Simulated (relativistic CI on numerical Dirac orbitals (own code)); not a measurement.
## Sg XCIV: q coefficients and field-shift factors

Computed by Dirac-Coulomb-Breit CI, separate exchange-only KLI orbitals for each configuration, derivatives by finite differences, unscaled Slater integrals, QED left out (own radial code, finite nucleus).

Configurations in the expansion (outside the closed core [Ne]): 3s²3p, 3s²3d, 3s3p², 3p³, 3s3p3d, 3p3d², 3s3d², 3p²3d. Levels of other configurations are missing.

With x = (α/α₀)² − 1 an excitation energy changes as ω = ω₀ + qx; K = 2q/ω₀ is the relative enhancement. Terms are leading LS components, so labels can repeat. The field-shift factor is F = δν/δ⟨r²⟩ for the transition from the lowest level.

Lowest level 3s²3p ²P°1/2.

| Level | ω₀ (cm⁻¹) | q (cm⁻¹) | K | F (GHz/fm²) |
| --- | --- | --- | --- | --- |
| 3s3p² ⁴P1/2 | 2623342 | 894600 | 0.682 | -162000 |
| 3s²3p ²P°3/2 | 17937435 | 2.934e+07 | 3.27 | -37700 |
| 3s3p² ⁴P3/2 | 20117476 | 3.008e+07 | 2.99 | -193000 |
| 3s3p² ²D5/2 | 20366490 | 3.011e+07 | 2.96 | -197000 |
| 3s²3d ²D3/2 | 20500546 | 2.987e+07 | 2.91 | -129000 |
| 3s3p² ²P1/2 | 20763335 | 3.016e+07 | 2.91 | -198000 |
| 3s²3d ²D3/2 | 21112494 | 2.993e+07 | 2.84 | -110000 |
| 3s3p3d ⁴F°3/2 | 22805662 | 3.033e+07 | 2.66 | -203000 |
| 3s3p3d ²F°5/2 | 23067676 | 3.035e+07 | 2.63 | -197000 |
| 3p³ ²P°3/2 | 23171719 | 3.075e+07 | 2.65 | -287000 |
| 3s3p3d ⁴D°1/2 | 23461706 | 3.051e+07 | 2.6 | -197000 |
| 3s3p3d ²P°3/2 | 23701295 | 3.081e+07 | 2.6 | -261000 |
| 3s²3d ²D5/2 | 24277960 | 3.33e+07 | 2.74 | -37100 |

At this charge energies of transitions that change n are usually good to better than 1 %, and those within a shell (Δn = 0) to a few per cent.
